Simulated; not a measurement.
All-electron atom: a nucleus of charge 106.4 with 105 electrons in [Rn] 5f14 6d3 7s2. Method: scalar-relativistic Kohn-Sham, BLYP, spin-polarised, spherical densities, point nucleus; open shells are filled with parallel spins first (spin-orbit coupling, left out, can overturn this in heavy ions); computed with a radial shooting solver on a logarithmic mesh with Libxc functionals.

Normalised radial functions P(r) = r R(r), r in bohr:

| r | 6p up |
|---|---|
| 0.002253 | 0.0152 |
| 0.003078 | 0.0241 |
| 0.004205 | 0.0378 |
| 0.005745 | 0.0581 |
| 0.007849 | 0.0869 |
| 0.01072 | 0.1243 |
| 0.01453 | 0.1651 |
| 0.01985 | 0.1985 |
| 0.02712 | 0.1981 |
| 0.03705 | 0.1301 |
| 0.05062 | -0.0217 |
| 0.06915 | -0.2056 |
| 0.09448 | -0.2721 |
| 0.1291 | -0.0744 |
| 0.1763 | 0.2772 |
| 0.2409 | 0.3451 |
| 0.3291 | -0.1065 |
| 0.4496 | -0.5412 |
| 0.6142 | -0.2396 |
| 0.8391 | 0.5644 |
| 1.146 | 1.0207 |
| 1.566 | 0.8421 |
| 2.14 | 0.4122 |
| 2.923 | 0.1192 |
| 3.993 | 0.0183 |
| 5.455 | 0.0012 |
| 7.453 | 0.0000 |

6p up: eigenvalue -55.299 eV, 4 radial nodes at r = 0.0488, 0.138, 0.311, 0.678 bohr, <r> = 1.35 bohr, 90 % of the charge inside 1.94 bohr.

Cost: the run behind this took 0.52 s of wall time on one thread (processor not recorded).
